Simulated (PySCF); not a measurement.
def2 core potentials replace the inner electrons of Sn.

Excitations are Tamm–Dancoff values on a coarser integration grid. The basis has no diffuse functions, so Rydberg states are missing or too high.

Cartesian coordinates (Å):
```xyz
27

C     -1.1405    -0.6570     2.6652
O     -1.5029     0.2525     1.6647
Sn    -0.7674     0.0936    -0.1716
O     -1.7401     1.5284    -1.1052
C     -2.6545     2.3771    -0.4598
O     -1.3070    -1.5954    -1.0465
C     -2.6249    -1.8068    -1.4740
C      1.3444     0.0806    -0.2441
C      1.9850    -0.8185    -1.1047
C      3.3780    -0.8567    -1.1535
C      4.1298    -0.0050    -0.3450
C      3.4925     0.8860     0.5180
C      2.1000     0.9296     0.5720
H     -0.0438    -0.7435     2.7993
H     -1.5602    -0.3110     3.6249
H     -1.5326    -1.6754     2.4804
H     -2.2387     3.3971    -0.3615
H     -3.5755     2.4497    -1.0652
H     -2.9371     2.0314     0.5499
H     -3.0624    -0.9218    -1.9719
H     -2.6325    -2.6370    -2.2002
H     -3.2954    -2.0889    -0.6400
H      1.3934    -1.4922    -1.7303
H      3.8784    -1.5577    -1.8260
H      5.2213    -0.0374    -0.3853
H      4.0826     1.5498     1.1547
H      1.6097     1.6287     1.2554
```
Charge 0, spin multiplicity 1.

Predict the S1 excitation (TDA), T1 excitation (TDA), HOMO–LUMO gap, S1–T1 gap (TDA), LUMO, total energy, HOMO and S1 oscillator strength from PBE0-D3(BJ)/def2-SVP run with PySCF 2.14.0.


```
Quantity                       Value
----------------------  ------------
S1 excitation (TDA)          5.33 eV
T1 excitation (TDA)          4.06 eV
HOMO–LUMO gap                6.46 eV
S1–T1 gap (TDA)              1.27 eV
LUMO                        -0.93 eV
total energy            -790.2863 Ha
HOMO                        -7.39 eV
S1 oscillator strength         0.017
```
